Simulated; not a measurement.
Task: All-electron atom: Rf2+ in [Rn] 5f12 6d2 7s2 (not the ground configuration). All-electron calculation, scalar-relativistic Kohn-Sham, PBEsol, spin-polarised, spherical densities, point nucleus; open shells are filled with parallel spins first (spin-orbit coupling, left out, can overturn this in heavy ions). Program: a radial shooting solver on a logarithmic mesh with Libxc functionals. Some entries of the table are withheld. Estimate them.

| orbital | occ. | eigenvalue (hartree) | <r> (bohr) |
|---|---|---|---|
| 1s down | 1 | -5817.407 | 0.01119 |
| 1s up | 1 | -5817.407 | 0.01119 |
| 2s up | 1 | -1144.151 | 0.04697 |
| 2s down | 1 | -1144.149 | 0.04697 |
| 2p up | 3 | -898.0992 | 0.04577 |
| 2p down | 3 | -898.0968 | 0.04577 |
| 3s up | 1 | -300.6668 | 0.1219 |
| 3s down | 1 | -300.6524 | 0.1219 |
| 3p up | 3 | -234.3012 | 0.1295 |
| 3p down | 3 | -234.2855 | 0.1295 |
| 3d up | 5 | -188.2472 | 0.1187 |
| 3d down | 5 | -188.2338 | 0.1187 |
| 4s up | 1 | -82.83599 | 0.2610 |
| 4s down | 1 | -82.82514 | 0.2610 |
| 4p up | 3 | -61.32257 | 0.2877 |
| 4p down | 3 | -61.31314 | 0.2876 |
| 4d up | 5 | -43.77458 | 0.2970 |
| 4d down | 5 | -43.76387 | 0.2970 |
| 4f up | 7 | -26.49521 | 0.2851 |
| 4f down | 7 | -26.47997 | 0.2850 |
| 5s up | 1 | -20.58406 | 0.5237 |
| 5s down | 1 | -20.54127 | 0.5234 |
| 5p up | 3 | -13.59211 | 0.5986 |
| 5p down | 3 | -13.54073 | 0.5983 |
| 5d up | 5 | -7.43507 | 0.6844 |
| 5d down | 5 | -7.37907 | 0.6840 |
| 6s up | 1 | -3.90514 | 1.115 |
| 6s down | 1 | -3.84685 | 1.114 |
| 6p up | 3 | -2.17329 | 1.393 |
| 6p down | 3 | -2.11207 | 1.392 |
| 5f up | 7 | -1.77378 | 0.8965 |
| 5f down | 5 | -1.71424 | 0.8957 |
| 7s up | 1 | -0.83194 | (1) |
| 6d up | 2 | -0.81278 | 2.035 |
| 7s down | 1 | -0.78709 | (2) |
| 6d down | 0 | -0.75476 | 2.067 |

Result: 
(1) 7s up <r> (bohr): 2.658
(2) 7s down <r> (bohr): 2.711

The run behind this needed 0.4 s on one thread (processor not recorded).
